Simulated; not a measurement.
Consider the ligand exchange at the Si–C bond: `C#CC[SiH2]F` + `BN[SiH3]` → `BN([SiH3])[SiH2]F` + `C#CC`.

Computed with an electronic-structure code on PBE0-D4/def2-TZVP structures; ΔE is electronic, products minus reactants. CCSD(T)/CBS is the MP2 limit (def2-TZVPP, def2-QZVPP) plus CCSD(T) − MP2 in def2-TZVPP, frozen cores. This one scheme is used for every species. Functionals use def2-TZVPP. B3LYP here is the variant with VWN-RPA as its local correlation; programs differ in this. Each species was taken in one conformer, which may not be the lowest.

```tsv
level	ΔE (kcal/mol)
PBE-D4	-11.3
B3LYP-D4	-13.3
ωB97M-V	-13.2
B2PLYP	-13.0
HF/def2-TZVPP	-14.7
MP2/def2-TZVPP	-13.9
SCS-MP2/def2-TZVPP	-14.1
CCSD(T)/def2-TZVPP	-13.8
```

Problem. What does CCSD(T)/CBS give? (Estimate.)

Solution. Computed: -13.8 kcal/mol. The listed levels differ from it by 2.5, 0.5, 0.6, 0.8, -0.9, -0.1, -0.3, 0.0 kcal/mol.

Largest T1 diagnostic among the species: 0.012.

The D4 term adds −1.2 kcal/mol with B3LYP and −0.7 kcal/mol with PBE0; it sums over pairs of atoms, weighted by their polarisabilities, and B3LYP, whose exchange is more repulsive, gets the larger term. From PBE to PBE0 (25 % exact exchange), in def2-TZVPP and without D4, ΔE moves by −1.0 kcal/mol. In def2-TZVPP, CCSD(T) changes the Hartree–Fock value by +0.9 kcal/mol (the triples alone add +0.1 kcal/mol) and MP2 changes it by +0.8 kcal/mol.

CCSD(T)/CBS has its own doubt, a few kJ/mol and more with outer-core shells, so smaller differences from it don't rank the levels.

Wall-clock times of runs on species here (7 to 12 atoms): PBE0-D4/def2-TZVPP single point (4 runs), 0.75 to 3.1 s each; B97M-V/def2-TZVPP single point (3 runs), 2.2 to 8 s each; MP2/def2-QZVPP single point (3 runs), 6 to 39 s each; CCSD(T)/def2-TZVPP single point (4 runs), 7 s to 2.9 min each. They ran on 4 threads of various Arm Neoverse and Intel Xeon processors (where recorded). Some hosts were shared, so the times are rough. The program was a development build.
